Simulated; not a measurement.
The numbers below are computed, except where a source is named.
Question: These are the eigenvalues of the occupied orbitals of an atom or ion with whole-number occupations (eV). Code: a radial shooting solver on a logarithmic mesh with Libxc functionals. Model: scalar-relativistic Kohn-Sham, PBEsol, spin-polarised, spherical densities, finite nucleus; Fermi nuclear charge, rms radius of each element as measured or else 0.836 A^(1/3) + 0.57 fm.

1s down: -109892.6
1s up: -109892.6
2s up: -20395.62
2s down: -20395.62
2p up: -17086.31
2p down: -17086.31
3s up: -5125.171
3s down: -5125.102
3p up: -4200.619
3p down: -4200.548
3d up: -3367.768
3d down: -3367.713
4s up: -1301.372
4s down: -1301.323
4p up: -998.8755
4p down: -998.8333
4d up: -684.1800
4d down: -684.1348
4f up: -347.1430
4f down: -347.0734
5s up: -300.6314
5s down: -300.3855
5p up: -208.4354
5p down: -208.0954
5d up: -109.1076
5d down: -108.6469
6s up: -65.4332
6s down: -64.8562
6p up: -43.1376
6p down: -42.6464
5f up: -22.9897

Which element is it, and in what charge state? The configuration may be excited. Open shells, if any, are filled with parallel spins first.

Answer: Z = 90, thorium, charge +3: Th3+ in [Rn] 5f1. The list shows which subshells hold electrons but not how many an open one holds; the 1s level, -4038.5 hartree, gives Z - s = 89.9 by -(Z - s)^2/2, which with screening and relativity narrows Z to a few neighbours, and the depths of the outer levels then fix element, charge and occupations together.

Timing: the run behind this took 0.32 s on one thread (processor not recorded).
